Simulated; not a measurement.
`[CH3][AlH][SiH2]Br` + `CSCF` → `[CH3][AlH][S]CF` + `C[SiH2]Br`  (formal exchange of groups at the Al–Si bond)

Isolated molecules relaxed with PBE0-D4/def2-TZVP; ΔE leaves out vibrations. CCSD(T)/CBS is the MP2 limit (def2-TZVPP, def2-QZVPP) plus CCSD(T) − MP2 in def2-TZVPP, frozen cores. DFT in def2-TZVPP. B3LYP here is the variant with VWN-RPA as its local correlation; programs differ in this. For Br outer-core shells are correlated without core-valence functions, which leaves a few kJ/mol of doubt a bond. Scalar relativity is left out up to krypton. One conformer a species, not always the lowest. Close contacts that the SMILES don't draw, and that count in the energies: Br···Al 2.67 Å in `[CH3][AlH][SiH2]Br`.

| level | ΔE (kJ/mol) | difference from CCSD(T)/CBS |
| --- | --- | --- |
| PBE-D4 | -135.4 | 22.2 |
| r2SCAN-D4 | -152.5 | 5.1 |
| PBE0-D4 | -144.3 | 13.3 |
| B3LYP-D4 | -154.5 | 3.1 |
| ωB97X-V | -154.1 | 3.5 |
| ωB97M-V | -156.1 | 1.5 |
| B2PLYP | -160.9 | -3.3 |
| PBE | -137.2 | 20.4 |
| r2SCAN | -152.9 | 4.7 |
| PBE0 | -145.8 | 11.8 |
| B3LYP | -157.3 | 0.3 |
| HF/def2-TZVPP | -178.7 | -21.1 |
| MP2/def2-TZVPP | -164.7 | -7.1 |
| SCS-MP2/def2-TZVPP | -163.4 | -5.8 |
| CCSD/def2-TZVPP | -159.3 | -1.7 |
| CCSD(T)/def2-TZVPP | -155.6 | 2.0 |
| HF/def2-QZVPP | -179.2 | -21.6 |
| MP2/def2-QZVPP | -166.0 | -8.4 |
| SCS-MP2/def2-QZVPP | -165.2 | -7.6 |
| HF/CBS(def2) | -179.3 | -21.7 |
| MP2/CBS(def2) | -166.6 | -9.0 |
| CCSD/CBS(def2) | -161.3 | -3.7 |
| CCSD(T)/CBS | -157.6 | 0 |

Largest T1 diagnostic among the species: 0.011.

In def2-TZVPP, CCSD(T) changes the Hartree–Fock value by +23.1 kJ/mol (the triples alone add +3.7 kJ/mol) and MP2 changes it by +14.0 kJ/mol. From PBE to PBE0 (25 % exact exchange), in def2-TZVPP and without D4, ΔE moves by −8.7 kJ/mol.

CCSD(T)/CBS has its own doubt, a few kJ/mol and more with outer-core shells, so smaller differences from it don't rank the levels.

Wall times of runs on species here (8 to 11 atoms): PBE-D4/def2-TZVPP single point (4 runs), 1.1 to 4.5 s each; r2SCAN-D4/def2-TZVPP single point (4 runs), 1.9 to 9.5 s each; MP2/def2-QZVPP single point (4 runs), 8 to 38 s each; CCSD(T)/def2-TZVPP single point (4 runs), 24 s to 4.1 min each. They ran on 2 to 4 threads of Arm Neoverse N1 or Arm Neoverse V1 (where recorded). Some hosts were shared with other jobs. The program was a development build.
